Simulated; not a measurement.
Reactions of `CC(C)(C)O[Si]O`.

Program: an electronic-structure code. Geometries: PBE0-D4/def2-TZVP. ΔE: electronic, gas phase. CCSD(T)/CBS adds triple-zeta CCSD(T) − MP2 to the extrapolated MP2 energy (def2 sets, frozen cores). This one scheme is used for every species. For Ga outer-core shells are correlated without core-valence functions, which leaves a few kJ/mol of doubt a bond. Scalar relativity is left out up to krypton. Each species was taken in one conformer, which may not be the lowest.

```tsv
reaction	CCSD(T)/CBS(def2) (kJ/mol)
`CC(C)(C)O[Si]O` + `[OH][Ga]([Cl])[Cl]` → `CC(C)(C)[O][Ga]([Cl])[Cl]` + `O[Si]O`	-7
`CC(C)(C)O[Si]O` + NH₃ → `N[Si]O` + tert-butanol	45
`CC(C)(C)O[Si]O` + CH₃OH → `CO[Si]O` + tert-butanol	?
`CC(C)(C)O[Si]O` + CH₃OH → `COC(C)(C)C` + `O[Si]O`	-11
`CC(C)(C)O[Si]O` + CH₃SH → `CS[Si]O` + tert-butanol	39
```

Problem. Fill in the missing values. (An estimate is asked.)

Solution. Computed: `CC(C)(C)O[Si]O` + CH₃OH → `CO[Si]O` + tert-butanol: -5.0 kJ/mol.

Largest T1 diagnostic: 0.015, for `O[Si]O`.

Wall times of runs on species here: PBE0-D4/def2-TZVP vibrational analysis (7 runs), 7.5 s to 2.8 min each. They ran on 2 to 4 threads of AMD EPYC 7R13 or Intel Xeon 6975P-C (where recorded). Some shared hosts; development build.
